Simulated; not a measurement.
Consider the redistribution: `N=[CH][AlH][F]` + `[SiH3]N[SiH3]` → `[F][AlH][NH][SiH3]` + `N=C[SiH3]`.

Isolated molecules relaxed with PBE0-D4/def2-TZVP; ΔE leaves out vibrations. CCSD(T)/CBS adds triple-zeta CCSD(T) − MP2 to the extrapolated MP2 energy (def2 sets, frozen cores). This one scheme is used for every species. Functionals use def2-TZVPP. HSE06 is defined as in plane-wave codes. One conformer a species, not always the lowest.

`N=[CH][AlH][F]`:

Z-matrix (Å, degrees):
```
C
Al 1 1.972
N 1 1.275 2 122.2
H 1 1.098 2 123.1 3 -180.0
F 2 1.652 1 111.7 3 -0.0
H 2 1.576 1 129.4 3 180.0
H 3 1.024 1 111.4 2 0.0
```

`[SiH3]N[SiH3]`:

Cartesian coordinates in Å:
```
Si -1.536 0.261 0.098
N 0.062 0.302 -0.553
Si 1.516 -0.361 0.099
H -1.436 -0.249 1.487
H -2.448 -0.625 -0.679
H -2.143 1.620 0.101
H 0.148 0.723 -1.468
H 1.222 -0.792 1.488
H 2.606 0.653 0.104
H 2.009 -1.532 -0.678
```

`[F][AlH][NH][SiH3]`:

Z-matrix (Å, degrees):
```
Si
N 1 1.727
H 1 1.486 2 106.9
H 1 1.489 2 112.2 3 -119.5
H 1 1.489 2 112.2 3 119.5
Al 2 1.771 1 128.3 3 -0.0
H 2 1.012 1 115.1 3 -179.8
F 6 1.650 2 117.2 1 -179.6
H 6 1.567 2 123.0 1 0.4
```

`N=C[SiH3]`:

Z-matrix (Å, degrees):
```
Si
C 1 1.889
H 1 1.488 2 108.9
H 1 1.481 2 109.8 3 -121.3
H 1 1.488 2 108.9 3 117.3
N 2 1.269 1 119.7 3 121.5
H 2 1.102 1 118.3 3 -58.6
H 6 1.023 2 111.5 1 180.0
```

```json
{"level": "r2SCANh-D4", "ΔE (kcal/mol)": "-12.6"}
{"level": "B2PLYP", "ΔE (kcal/mol)": "-12.3"}
{"level": "HSE06", "ΔE (kcal/mol)": "-12.2"}
{"level": "HF/def2-QZVPP", "ΔE (kcal/mol)": "-11.8"}
```

**Question.** What does CCSD(T)/CBS give? (An estimate is asked.)

**Answer.** The program gave: -12.2 kcal/mol. The listed levels differ from it by -0.4, -0.1, 0.0, 0.4 kcal/mol.

Largest T1 diagnostic among the species: 0.013.

At CCSD(T), def2-SVP lies −1.7 kcal/mol from the extrapolated value and def2-TZVPP −0.2 kcal/mol. Leaving LDA and LC-ωPBE aside and taking each functional with its dispersion term where it has one, the values, not all of them listed here, spread over 1.1 kcal/mol, from r2SCAN-D4 to revPBE-D4.

CCSD(T)/CBS has its own doubt, a few kJ/mol and more with outer-core shells, so smaller differences from it don't rank the levels.

Wall times of runs on species here (7 to 10 atoms): revPBE-D4/def2-TZVPP single point (4 runs), 1.2 to 3.1 s each on 2 threads; PBE-D4/def2-TZVPP single point (4 runs), 1.6 to 4.1 s each on 2 threads; PBE0-D4/def2-TZVPP single point (4 runs), 1.8 to 4.3 s each on 2 threads; CCSD(T)/def2-QZVPP single point, 17 s on one NVIDIA H100 GPU, with 2 threads; PBE0-D4/def2-TZVP relaxation (4 runs), 32 to 63 s each on 2 threads; PBE0-D4/def2-TZVP vibrational analysis (4 runs), 52 s to 2.8 min each on 2 threads. They ran on various Arm Neoverse and Intel Xeon processors (where recorded). Some hosts and some GPUs were shared with other jobs. The program was a development build.
